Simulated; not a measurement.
Reaction (redistribution): `O[SiH]1BO1` + `C[Si](N)(S)Cl` → `S[SiH]1BO1` + `C[Si](N)(O)Cl`

Gas-phase electronic energies from the program, PBE0-D4/def2-TZVP geometries. CCSD(T)/CBS adds triple-zeta CCSD(T) − MP2 to the extrapolated MP2 energy (def2 sets, frozen cores). Functionals use def2-TZVPP. B3LYP here is the variant with VWN-RPA as its local correlation; programs differ in this. One conformer a species, not always the lowest.

`O[SiH]1BO1`:

```xyz
7

O    -1.258   -0.251    1.159
Si    0.164    0.119    0.443
B     0.302    0.651   -1.359
O     0.446   -0.662   -1.080
H    -1.252   -0.895    1.869
H     1.280   -0.189    1.368
H     0.319    1.227   -2.400
```

`C[Si](N)(S)Cl`:

```xyz
11

C     1.125    0.430    0.900
Si   -0.380    0.335   -0.174
N    -1.059   -1.220   -0.043
S    -0.050    0.752   -2.236
Cl   -1.641    1.879    0.393
H     0.866    0.230    1.943
H     1.565    1.427    0.845
H     1.871   -0.301    0.580
H    -1.116   -1.672    0.857
H    -1.832   -1.480   -0.635
H     0.652   -0.379   -2.430
```

`S[SiH]1BO1`:

Z-matrix (Å, degrees):
```
Si
B 1 1.894
O 1 1.749 2 43.0
S 1 2.115 2 123.8 3 92.8
H 1 1.478 2 125.9 3 -80.0
H 2 1.189 1 165.6 3 -177.9
H 4 1.344 1 95.1 2 -147.9
```

`C[Si](N)(O)Cl`:

```xyz
11

C     0.052   -0.301   -1.466
Si    0.158    0.243    0.297
N    -0.679   -0.843    1.293
O    -0.480    1.721    0.597
Cl    2.190    0.418    0.744
H     0.458   -1.307   -1.590
H     0.622    0.371   -2.111
H    -0.990   -0.303   -1.796
H    -0.857   -0.615    2.257
H    -0.611   -1.836    1.148
H     0.138    2.452    0.626
```

**Question.** Is it downhill or uphill in electronic energy at CCSD(T)/CBS, and by how much? (Best estimate.)

**Answer.** The program gave: Downhill: ΔE = -12.4 kJ/mol.

**Question.** What do these levels give: B3LYP-D4, PBE, r2SCAN, B3LYP, HF/def2-TZVPP, SCS-MP2/def2-TZVPP? (An estimate is asked.)

**Answer.** The calculation gave: B3LYP-D4 -13.3, PBE -15.9, r2SCAN -16.6, B3LYP -16.0, HF/def2-TZVPP -15.2, SCS-MP2/def2-TZVPP -11.4 kJ/mol.

Largest T1 diagnostic among the species: 0.016.

Wall times of runs on species here (7 to 11 atoms): PBE0-D4/def2-TZVPP single point (4 runs), 2.1 to 4.1 s each; B3LYP-D4/def2-TZVPP single point (4 runs), 3 to 6.5 s each; PBE0-D4/def2-TZVP relaxation (4 runs), 21 to 43 s each; PBE0-D4/def2-TZVP vibrational analysis (3 runs), 72 s to 2.9 min each; CCSD(T)/def2-TZVPP single point (4 runs), 36 s to 3.3 min each. They ran on 2 to 4 threads of Arm Neoverse V1 or Intel Xeon Platinum 8488C. The hosts were shared with other jobs. The program was a development build.
